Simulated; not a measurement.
Results of a calculation; reference values are marked as such.
Task: These are the eigenvalues of the occupied orbitals of an atom or ion with whole-number occupations (hartree). Code: a radial shooting solver on a logarithmic mesh with Libxc functionals. Model: Dirac Kohn-Sham, LB94 model potential, spin-unpolarised, spherical densities, finite nucleus; Fermi nuclear charge, rms radius of each element as measured or else 0.836 A^(1/3) + 0.57 fm.

| orbital | eigenvalue |
|---|---|
| 1s1/2 | -5333.956 |
| 2s1/2 | -1106.479 |
| 2p1/2 | -1075.576 |
| 2p3/2 | -859.1481 |
| 3s1/2 | -355.7641 |
| 3p1/2 | -341.3026 |
| 3p3/2 | -289.6766 |
| 3d3/2 | -266.9152 |
| 3d5/2 | -256.9636 |
| 4s1/2 | -154.8857 |
| 4p1/2 | -148.2558 |
| 4p3/2 | -132.1981 |
| 4d3/2 | -121.8425 |
| 4d5/2 | -118.7779 |
| 4f5/2 | -106.3438 |

Which element is it, and in what charge state? The configuration may be excited. Open shells, if any, fill j = l - 1/2 first.

Result: Z = 100, fermium, charge +52: Fm52+ in [Kr] 4d10 4f2. The list shows which subshells hold electrons but not how many an open one holds; the 1s level, -5334 hartree, gives Z - s = 103.3 by -(Z - s)^2/2, which with screening and relativity narrows Z to a few neighbours, and the depths of the outer levels then fix element, charge and occupations together.

Cost: the calculation behind this took 0.11 s of wall time on one thread (processor not recorded).
